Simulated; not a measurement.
Problem. Charge is removed step by step from the 6s down level of U+, starting from [Xe] 4f14 5d10 5f3 6s(up 1, down 1) 6p6 7s2. Calculated with a radial shooting solver on a logarithmic mesh with Libxc functionals: scalar-relativistic Kohn-Sham, PBE, spin-polarised, spherical densities, finite nucleus; open shells are filled with parallel spins first (spin-orbit coupling, left out, can overturn this in heavy ions); Fermi nuclear charge, rms radius 5.8571 fm. At the starting occupation the eigenvalue is -54.208 eV. Estimate the energy to remove one whole electron from this level, the eigenvalue at the end, and how far E(n) bends from a straight line.

Solution. Delta-SCF 59.738 eV; final eigenvalue -65.528 eV; the deviation from the straight line is -1.416 eV at 0.5 electron removed, the largest on the grid computed. Slater's transition state (half an electron removed) gives 59.744 eV. Integrating minus the eigenvalue over the occupation (Janak's theorem) gives 59.785 eV. In this scalar-relativistic scheme the density is built from large components alone, so the theorem holds only approximately. The mean slope of the eigenvalue, de/dn, is 11.3 eV per electron.

Cost: 9 timed runs behind this needed 0.41 to 0.44 s of wall time each (median 0.44 s), on one thread (processor not recorded).
